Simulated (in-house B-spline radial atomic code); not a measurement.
BHandHLYP excitations of Fr VIII (Fr7+)

Method: BHandHLYP. Computed with an all-electron radial atomic-structure program (B-spline basis): linear response of the closed shell [Xe] 4f14 5d10 6s2 with the functional's adiabatic kernel; scalar-relativistic (spin-free one-electron X2C), finite nucleus, no spin-orbit coupling, no double excitations, S, P, D and F terms only; shells from n = 4 respond. Only terms of natural parity with L up to 3 were computed.

Spin-orbit coupling is strong here, so these LS terms don't match observed levels.

Command:
```bash
python run_td.py task.json out
```
Settings (radii: box in bohr, nucleus in fm):
```
Z                        87
electrons                80
configuration            [Xe] 4f14 5d10 6s2
hamiltonian              x2c
method                   bhandhlyp
box_radius               12.81
rms_radius               5.6951
intervals                69
```

Time taken, with all properties: 2.4 s on 1 thread of Intel(R) Xeon(R) 6975P-C (Granite Rapids) (shared host).

The lowest states, in the order of their Tamm-Dancoff energies; the method's threshold (minus the highest occupied level) is 104.86 eV. Labels give the largest channel, * marks a mixed state, and oscillator strengths are full-response dipole values. Semilocal kernels can invert the small singlet-triplet splittings of Rydberg terms. Energies in eV:

```csv
state,full response,Tamm-Dancoff,oscillator strength
6s → 6p 3P,18.538,18.676,-
6s → 6p 1P,22.824,23.339,1.77
6s → 5f 3F,37.66,37.73,-
6s → 5f 1F,39.27,39.30,-
6s → 6d 3D,?,?,-
6s → 6d 1D,45.03,45.06,-
6s → 7s 3S,49.79,49.79,-
6s → 7s 1S,50.93,50.98,-
5d → 6p 3P,?,?,-
5d → 6p 3F,57.41,57.47,-
```

(1) Where does 5d → 6p 3P lie?

(2) Where does 6s → 6d 3D lie?

(3) How large is the singlet-triplet splitting of 6s → 6p (P terms) in Tamm-Dancoff?

(4) What polarisabilities and dispersion coefficient does the method give?

## Answers

(1) At 56.90 eV in full response, 56.94 eV in Tamm-Dancoff.

(2) At 43.61 eV in full response, 43.62 eV in Tamm-Dancoff.

(3) 4.66 eV, from the unrounded values.

(4) Dipole 3.974 bohr³, quadrupole 5.754 bohr⁵, C6 16.7 hartree·bohr⁶ for two such species.
